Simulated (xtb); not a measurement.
C$_{6}$H$_{13}$O, charge -1, singlet, at a GFN2-xTB geometry of the parent state (a state made from the parent by changing its charge); xtb with GFN0-xTB.

xtb was given this input:
```
$ xtb mol.xyz --gfn 0 --chrg -1 --uhf 0 --json

# file mol.xyz
20

C     -2.13401126    -1.15750947     0.89014235
C     -1.01991769    -0.58716968     0.01233565
C     -1.60292900     0.46154716    -0.96106109
C      0.04985495     0.02042341     0.83743466
C      1.42337374     0.31101235     0.34457205
C      1.96300372    -0.69874433    -0.66265601
O      1.47385920     1.59557992    -0.30265404
H     -2.58626910    -0.37155628     1.49133412
H     -1.73886860    -1.91818758     1.55937170
H     -2.90898146    -1.60755191     0.27401043
H     -0.60014975    -1.39612906    -0.59501737
H     -2.08518019     1.26142492    -0.40337419
H     -0.81171411     0.89063049    -1.56986026
H     -2.33956438    -0.00333957    -1.61238938
H     -0.24573898     0.49972992     1.75916002
H      2.10543560     0.34767732     1.21355023
H      1.37670832    -0.66517776    -1.57580281
H      1.93362914    -1.70003459    -0.24220522
H      2.98969439    -0.44243316    -0.90852479
H      1.04387866     2.24295108     0.26637435
```

Question: Predict the main parts of the log of this xtb run.

Answer: 
```
   ID    Z sym.   atoms
    1    6 C      1-6
    2    8 O      7
    3    1 H      8-20

           -------------------------------------------------
          |                Calculation Setup                |
           -------------------------------------------------

           -------------------------------------------------
          |                 G F N 0 - x T B                 |
           -------------------------------------------------

          ...................................................
          :                      SETUP                      :
          :.................................................:
          :  # basis functions                  54          :
          :  # atomic orbitals                  54          :
          :  # shells                           40          :
          :  # electrons                        44          :
          :  electronic temp.          300.0000000     K    :
          :  accuracy                    1.0000000          :
          :  -> integral cutoff          0.2500000E+02      :
          :  -> integral neglect         0.1000000E-07      :
          ...................................................

         :::::::::::::::::::::::::::::::::::::::::::::::::::::
         ::                     SUMMARY                     ::
         :::::::::::::::::::::::::::::::::::::::::::::::::::::
         :: total energy             -24.593172300653 Eh    ::
         :: gradient norm              0.046023084963 Eh/a0 ::
         :: HOMO-LUMO gap              5.280987781754 eV    ::
         ::.................................................::
         :: H0 energy                -23.713140433203 Eh    ::
         :: repulsion energy           0.324085520746 Eh    ::
         :: electrostat energy        -1.183908759958 Eh    ::
         :: -> Gsolv                   0.000000000000 Eh    ::
         ::    -> Gsasa                0.000000000000 Eh    ::
         ::    -> Gshift               0.000000000000 Eh    ::
         :: dispersion energy         -0.007315757691 Eh    ::
         :: short-range corr.         -0.012892870547 Eh    ::
         :: add. restraining           0.000000000000 Eh    ::
         :: total charge              -1.000000000000 e     ::
         :::::::::::::::::::::::::::::::::::::::::::::::::::::

           -------------------------------------------------
          |                Property Printout                |
           -------------------------------------------------

    * Orbital Energies and Occupations

         #    Occupation            Energy/Eh            Energy/eV
      -------------------------------------------------------------
         1        2.0000           -0.6888178             -18.7437
       ...           ...                  ...                  ...
        10        2.0000           -0.5424285             -14.7602
        11        2.0000           -0.5416429             -14.7389
        12        2.0000           -0.5293964             -14.4056
        13        2.0000           -0.5204086             -14.1610
        14        2.0000           -0.5162284             -14.0473
        15        2.0000           -0.5097946             -13.8722
        16        2.0000           -0.5019207             -13.6580
        17        2.0000           -0.4921290             -13.3915
        18        2.0000           -0.4862398             -13.2313
        19        2.0000           -0.4784901             -13.0204
        20        2.0000           -0.4629331             -12.5970
        21        2.0000           -0.4152451             -11.2994
        22        2.0000           -0.3572851              -9.7222 (HOMO)
        23                         -0.1632124              -4.4412 (LUMO)
        24                         -0.1515706              -4.1244
        25                         -0.1501303              -4.0853
        26                         -0.1391432              -3.7863
[...]
        32                         -0.0843721              -2.2959
        33                         -0.0753476              -2.0503
       ...                                ...                  ...
        54                          0.4412610              12.0073
      -------------------------------------------------------------
                  HL-Gap            0.1940727 Eh            5.2810 eV
             Fermi-level            0.0000000 Eh            0.0000 eV

     #   Z          covCN         q      C6AA      α(0)
     1   6 C        3.757    -0.392    32.482     8.223
     2   6 C        3.850     0.191    19.678     6.387
     3   6 C        3.756    -0.382    32.211     8.189
     4   6 C        2.894    -0.342    39.768    10.307
     5   6 C        3.722     0.368    17.183     5.989
     6   6 C        3.753    -0.385    32.286     8.200
     7   8 O        1.653    -0.694    27.311     7.069
     8   1 H        0.925     0.047     2.360     2.402
     9   1 H        0.925     0.034     2.525     2.485
    10   1 H        0.925     0.030     2.587     2.515
    11   1 H        0.924    -0.016     3.350     2.862
    12   1 H        0.925     0.055     2.260     2.351
    13   1 H        0.925     0.093     1.854     2.129
    14   1 H        0.925     0.027     2.630     2.536
    15   1 H        0.926     0.056     2.247     2.344
    16   1 H        0.922    -0.072     4.688     3.386
    17   1 H        0.925     0.082     1.963     2.191
    18   1 H        0.925     0.028     2.617     2.530
    19   1 H        0.925     0.045     2.386     2.415
    20   1 H        0.805     0.229     0.981     1.556

 Mol. C6AA /au·bohr⁶  :       3286.837108
 Mol. C8AA /au·bohr⁸  :      70372.642684
 Mol. α(0) /au        :         86.069637

Wiberg/Mayer (AO) data.
largest (>0.10) Wiberg bond orders for each atom

 ---------------------------------------------------------------------------
     #   Z sym  total        # sym  WBO       # sym  WBO       # sym  WBO
 ---------------------------------------------------------------------------
     1   6 C    3.980 --     2 C    1.009    10 H    0.983     9 H    0.982
                             8 H    0.980
     2   6 C    3.993 --     4 C    1.035     1 C    1.009     3 C    0.985
                            11 H    0.971
     3   6 C    3.978 --     2 C    0.985    14 H    0.983    13 H    0.982
                            12 H    0.982
     4   6 C    3.273 --     5 C    1.077     2 C    1.035    15 H    0.978
     5   6 C    3.961 --     4 C    1.077     6 C    1.010    16 H    0.968
                             7 O    0.901
     6   6 C    3.981 --     5 C    1.010    19 H    0.981    18 H    0.981
                            17 H    0.979
     7   8 O    2.010 --    20 H    0.980     5 C    0.901
     8   1 H    0.977 --     1 C    0.980
     9   1 H    0.984 --     1 C    0.982
    10   1 H    0.980 --     1 C    0.983
    11   1 H    0.981 --     2 C    0.971
    12   1 H    0.984 --     3 C    0.982
    13   1 H    0.994 --     3 C    0.982
    14   1 H    0.979 --     3 C    0.983
    15   1 H    0.982 --     4 C    0.978
    16   1 H    0.996 --     5 C    0.968
    17   1 H    0.981 --     6 C    0.979
    18   1 H    0.980 --     6 C    0.981
    19   1 H    0.985 --     6 C    0.981
    20   1 H    1.016 --     7 O    0.980
 ---------------------------------------------------------------------------

Topologies differ in total number of bonds
Writing topology from bond orders to xtbtopo.mol

 dipole moment from electron density (au)
     X       Y       Z
  -0.5078  -0.2429  -0.8185  total (Debye):    2.525

           -------------------------------------------------
          | TOTAL ENERGY              -24.593172300653 Eh   |
          | GRADIENT NORM               0.046023084963 Eh/α |
          | HOMO-LUMO GAP               5.280987781754 eV   |
           -------------------------------------------------

normal termination of xtb
```
